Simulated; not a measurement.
Reactions of `CB(S)C[SiH3]`.

Calculated with an electronic-structure code (gas phase, PBE0-D4/def2-TZVP geometries, no zero-point term in ΔE). CCSD(T)/CBS is the MP2 limit (def2-TZVPP, def2-QZVPP) plus CCSD(T) − MP2 in def2-TZVPP, frozen cores. This one scheme is used for every species. Functionals use def2-TZVPP. Each species was taken in one conformer, which may not be the lowest.

```
                                                               reaction  CCSD(T)/CBS(def2) (kJ/mol)
`CB(S)C[SiH3]` + `O[SiH](F)[SiH3]` → `F[SiH]([SiH3])O[SiH3]` + `CB(C)S`                         -94
                  `CB(S)C[SiH3]` + silanol → `CB(S)O[SiH3]` + `C[SiH3]`                        -105
                                          `CB(S)C[SiH3]` → `CB[SiH2]SC`                         126
                                `CB(S)C[SiH3]` + H₂ → `CBS` + `C[SiH3]`                           ?
                            `CB(S)C[SiH3]` + NH₃ → `N[SiH3]` + `CB(C)S`                         -31
```

Question: Fill in the missing values. (Best estimate.)

Answer: Computed: `CB(S)C[SiH3]` + H₂ → `CBS` + `C[SiH3]`: -5.2 kJ/mol.

Largest T1 diagnostic: 0.013, for `CBS`.

Wall times of runs on species here (2 to 14 atoms): PBE0-D4/def2-TZVPP single point (12 runs), 0.05 to 5.5 s each; CCSD(T)/def2-TZVPP single point (12 runs), 0.1 s to 15 min each. They ran on 2 to 4 threads of various AMD EPYC and Arm Neoverse processors (where recorded). Some hosts were shared, so the times are rough. The program was a development build.
